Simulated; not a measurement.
Consider the formal exchange of groups at the Si–H bond: `[SiH3][NH][GeH3]` + `S=C=CCl` → `Cl[SiH2][NH][GeH3]` + `C=C=S`.

Isolated molecules relaxed with PBE0-D4/def2-TZVP; ΔE leaves out vibrations. CBS: MP2 limit from def2 TZ/QZ plus the TZ coupled-cluster correction, frozen cores. This one scheme is used for every species. Functionals use def2-TZVPP. HSE06 is defined as in plane-wave codes. For Ge outer-core shells are correlated without core-valence functions, which leaves a few kJ/mol of doubt a bond. Scalar relativity is left out up to krypton. Each species was taken in one conformer, which may not be the lowest.

(1) Is it downhill or uphill in electronic energy at CCSD(T)/CBS, and by how much? (Best estimate.)

(2) What do these levels give: PBE-D4, revPBE-D4, BLYP-D4, r2SCANh-D4, ωB97X-V, PBE, BLYP, HSE06, BHLYP, CCSD/def2-SVP, HF/def2-QZVPP, SCS-MP2/def2-QZVPP? (Estimate.)

Largest T1 diagnostic among the species: 0.017.

Answers

(1) The program gave: Downhill: ΔE = -201.7 kJ/mol.

(2) The calculation gave: PBE-D4 -192.0, revPBE-D4 -189.6, BLYP-D4 -191.6, r2SCANh-D4 -205.3, ωB97X-V -199.4, PBE -190.9, BLYP -190.0, HSE06 -197.5, BHLYP -203.7, CCSD/def2-SVP -190.1, HF/def2-QZVPP -210.2, SCS-MP2/def2-QZVPP -199.3 kJ/mol.

From PBE to PBE0 (25 % exact exchange), in def2-TZVPP and without D4, ΔE moves by −6.7 kJ/mol. In def2-TZVPP, CCSD(T) changes the Hartree–Fock value by +13.0 kJ/mol (the triples alone add +2.4 kJ/mol) and MP2 changes it by +9.0 kJ/mol.

Wall-clock times of runs on species here (5 to 10 atoms): BLYP-D4/def2-TZVPP single point (4 runs), 0.55 to 2.6 s each; CCSD(T)/def2-SVP single point (4 runs), 0.35 to 5.5 s each; MP2/def2-QZVPP single point (3 runs), 11 to 26 s each; PBE0-D4/def2-TZVP vibrational analysis (4 runs), 15 s to 2.3 min each. They ran on 2 to 4 threads of Arm Neoverse V1 (where recorded). Some hosts were shared, and the program was a development build.
